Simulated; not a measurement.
Bh+, 106 electrons, occupied as [Rn] 5f14 6d4 7s2.

Method: scalar-relativistic Kohn-Sham, Slater X-alpha with alpha = 0.635, spin-polarised, spherical densities, finite nucleus; open shells are filled with parallel spins first (spin-orbit coupling, left out, can overturn this in heavy ions); Fermi nuclear charge, rms radius 5.97 fm (estimated from 0.836 A^(1/3) + 0.57 fm); computed with a radial shooting solver on a logarithmic mesh with Libxc functionals.

Energy parts (hartree):
| part | energy |
|---|---|
| total | -41419.8195 |
| kinetic | 52815.1951 |
| electron-nucleus | -108613.9284 |
| Hartree | 14944.2003 |
| exchange | -565.2864 |

Orbitals (lengths in bohr, moments of r in powers of bohr; r(max) is where P^2 peaks; r(90%) holds 90 % of the orbital's charge):
orbital	occ.	eigenvalue (hartree)	r(max)	r(90%)	<r>
1s up	1	-6235.700	0.005947	0.0202	0.01070
1s down	1	-6235.700	0.005947	0.0202	0.01070
2s up	1	-1241.259	0.03751	0.0708	0.04487
2s down	1	-1241.256	0.03751	0.0708	0.04487
2p up	3	-962.5478	0.03391	0.0726	0.04414
2p down	3	-962.5449	0.03391	0.0726	0.04414
3s up	1	-328.2054	0.1078	0.172	0.1166
3s down	1	-328.2041	0.1078	0.172	0.1166
3p up	3	-253.3002	0.1148	0.187	0.1248
3p down	3	-253.2988	0.1148	0.187	0.1248
3d up	5	-203.1440	0.09471	0.177	0.1147
3d down	5	-203.1418	0.09471	0.177	0.1147
4s up	1	-91.17003	0.2388	0.356	0.2492
4s down	1	-91.16735	0.2388	0.356	0.2492
4p up	3	-66.88226	0.2635	0.398	0.2761
4p down	3	-66.87963	0.2635	0.398	0.2761
4d up	5	-47.79358	0.2660	0.420	0.2850
4d down	5	-47.79055	0.2660	0.420	0.2850
4f up	7	-29.37348	0.2251	0.415	0.2723
4f down	7	-29.37067	0.2251	0.415	0.2723
5s up	1	-22.56468	0.4790	0.699	0.4966
5s down	1	-22.55878	0.4790	0.699	0.4966
5p up	3	-14.57333	0.5433	0.808	0.5700
5p down	3	-14.56776	0.5433	0.808	0.5699
5d up	5	-7.79129	0.6008	0.940	0.6501
5d down	5	-7.78467	0.6008	0.939	0.6497
5f up	7	-1.59462	0.6882	1.29	0.8363
5f down	7	-1.57597	0.6875	1.27	0.8300
6s up	1	-3.87454	0.9768	1.49	1.056
6s down	1	-3.83769	0.9745	1.48	1.050
6p up	3	-1.91546	1.193	1.92	1.335
6p down	3	-1.84671	1.185	1.90	1.323
6d up	4	-0.46291	1.652	3.15	2.064
6d down	0	-0.36871	1.635	3.30	2.119
7s up	1	-0.53946	2.358	3.88	2.686
7s down	1	-0.45651	2.403	4.10	2.803

The highest occupied level is 7s down at -12.422 eV. The electron density at the nucleus is 2.553e+07 e/bohr^3 (large components only). The density falls to 0.001 e/bohr^3 at r = 4.42 bohr. The spin density at the nucleus is -3.0 e/bohr^3 (1s -0.5, 2s -4.6, 3s 1.4, 4s 1.6, 5s 0.3, 6s -112.6, 7s 111.5).

Run time: the calculation behind this took 0.69 s (wall time) on one thread (processor not recorded).
